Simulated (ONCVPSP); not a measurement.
**Building the ONCV potential for americium (Am) (PBE, scalar-relativistic).**

ONCVPSP 4.0.1 input, shortened (lines: element, Z, core and valence counts, functional; n l f; lmax; l rc ep ncon nbas qcut; lloc lpopt rc5 dvloc0; l nproj debl; icmod fcfact rcfact), PBE, scalar-relativistic:

```
  Am 95.00   14    3        4      upf
    1    0    2.00
    2    0    2.00
    2    1    6.00
    3    0    2.00
    3    1    6.00
    3    2   10.00
    4    0    2.00
    4    1    6.00
    4    2   10.00
    4    3   14.00
    5    0    2.00
    5    1    6.00
    5    2   10.00
    5    3    6.00
    6    0    2.00
    6    1    6.00
    6    2    1.00
    2
    0    1.60    0.00    3    6    5.10
    1    1.70    0.00    5    8    5.80
    2    3.45    0.00    4    9    4.00
    4    1    1.45    1.00
    0    2    1.30
    1    1    3.70
    2    2    1.30
    3    3.75    1.25
```

In the s channel the program set the typed energies aside and used -2.490, 0.250 Ha.

All-electron outer shells of the reference configuration (PBE, scalar-relativistic, ld1.x):

```csv
shell,level (eV),outermost node (bohr),outermost maximum (bohr)
6p,-39.00,0.83,1.50
5f,-19.66,0.41,0.95
6d,-14.48,1.00,2.16
```

What the tests gave:

```
Cutoffs needed             : 19 Ha and 50 Ha (the cutoffs (Ha) at which the residual kinetic energy of the hardest occupied pseudo-wave falls to 1 and 0.1 mHa per electron)
Ghost test                 : no bound ghost flagged; GHOST(+) flagged for s at 87.0 eV
Largest excitation error   : +71 meV (all-electron minus pseudo) for 6s2 6p6 6d1 7s2, out of 4 test configurations
rms error of d²Exc/dni dnj : 9.04 mHa without and 3.36 mHa with the model core
```

Generation and tests took about 5 s on one core of a shared server CPU.
